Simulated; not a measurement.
Ionisation of the curium ion Cm3+, [Rn] 5f7, to [Rn] 5f6 as the strength of local exchange is varied. Method: scalar-relativistic Kohn-Sham, Slater X-alpha exchange (alpha = 2/3 is LDA exchange), no correlation, spin-unpolarised, spherical densities, point nucleus; computed with a radial shooting solver on a logarithmic mesh with Libxc functionals.

alpha  E(Cm3+) (hartree)  exchange (hartree)  IE (eV)  -e of the level emptied (eV)  <r> of it (bohr)
0.667        -31199.0101           -484.2408   36.881                   29.287 (5f)             1.205
0.693        -31218.0597           -503.4306   37.560                   29.915 (5f)             1.198
0.728        -31243.7223           -529.3002   38.485                   30.773 (5f)             1.190
0.732        -31246.6565           -532.2594   38.592                   30.871 (5f)             1.189
0.744        -31255.4609           -541.1404   38.912                   31.169 (5f)             1.186
0.807        -31301.7255           -587.8473   40.617                   32.756 (5f)             1.171
0.882        -31356.8933           -643.6298   42.697                   34.699 (5f)             1.154
0.964        -31417.3232           -704.8410   45.032                   36.889 (5f)             1.137

NIST Atomic Spectra Database: 37.7 +/- 0.4 eV (semi-empirical). The Delta-SCF value meets it near alpha = 0.70. Spin polarisation and multiplet splitting are left out, so open shells lie too high by an amount that depends on their filling. Spin-orbit splitting is averaged out at the scalar-relativistic level.

Beside tabulated values, note that spin-unpolarised runs miss the spin-polarisation part of the exchange energy of open shells, and scalar-relativistic runs lack spin-orbit coupling.

Time and hardware: 16 timed runs behind this needed 0.17 to 0.18 s of wall time each (median 0.18 s), on one thread (processor not recorded).
